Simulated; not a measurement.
`C[O][Sb]([F])[SiH3]` + `N[Si](N)(O)O` → `N[Si](N)(O)O[SiH3]` + `C[O][SbH][F]`  (cleavage of the Si–Sb bond)

Isolated molecules relaxed with PBE0-D4/def2-TZVP; ΔE leaves out vibrations. CBS: MP2 limit from def2 TZ/QZ plus the TZ coupled-cluster correction, frozen cores. DFT in def2-TZVPP. B3LYP here is the variant with VWN-RPA as its local correlation; programs differ in this. def2 core potentials past Kr. For Sb outer-core shells are correlated without core-valence functions, which leaves a few kJ/mol of doubt a bond. One conformer a species, not always the lowest.

| level | ΔE (kJ/mol) | difference from CCSD(T)/CBS |
| --- | --- | --- |
| PBE-D4 | -66.1 | 22.1 |
| r2SCAN-D4 | -85.4 | 2.8 |
| PBE0-D4 | -75.8 | 12.4 |
| B3LYP-D4 | -89.1 | -0.9 |
| ωB97X-V | -91.5 | -3.3 |
| ωB97M-V | -92.3 | -4.1 |
| B2PLYP | -92.1 | -3.9 |
| PBE | -64.6 | 23.6 |
| r2SCAN | -84.7 | 3.5 |
| PBE0 | -74.3 | 13.9 |
| B3LYP | -86.9 | 1.3 |
| HF/def2-TZVPP | -116.2 | -28.0 |
| MP2/def2-TZVPP | -95.7 | -7.5 |
| SCS-MP2/def2-TZVPP | -101.9 | -13.7 |
| CCSD/def2-TZVPP | -98.4 | -10.2 |
| CCSD(T)/def2-TZVPP | -94.9 | -6.7 |
| HF/def2-QZVPP | -117.9 | -29.7 |
| MP2/def2-QZVPP | -92.5 | -4.3 |
| SCS-MP2/def2-QZVPP | -98.7 | -10.5 |
| HF/CBS(def2) | -118.1 | -29.9 |
| MP2/CBS(def2) | -89.1 | -0.9 |
| CCSD/CBS(def2) | -91.7 | -3.5 |
| CCSD(T)/CBS | -88.2 | 0 |

Largest T1 diagnostic among the species: 0.015.

In def2-TZVPP, CCSD(T) changes the Hartree–Fock value by +21.3 kJ/mol (the triples alone add +3.5 kJ/mol) and MP2 changes it by +20.4 kJ/mol. From PBE to PBE0 (25 % exact exchange), in def2-TZVPP and without D4, ΔE moves by −9.8 kJ/mol.

CCSD(T)/CBS has its own doubt, a few kJ/mol and more with outer-core shells, so smaller differences from it don't rank the levels.

Wall-clock times of runs on species here (8 to 14 atoms): PBE-D4/def2-TZVPP single point (4 runs), 2 to 3 s each on 2 to 4 threads, plus one NVIDIA H100 GPU for one of the runs; PBE0-D4/def2-TZVP vibrational analysis (3 runs), 1.7 to 3 min each on 2 to 4 threads. They ran on AMD EPYC 7R13 or Intel Xeon Platinum 8488C (where recorded). Some hosts and some GPUs were shared, and the program was a development build.
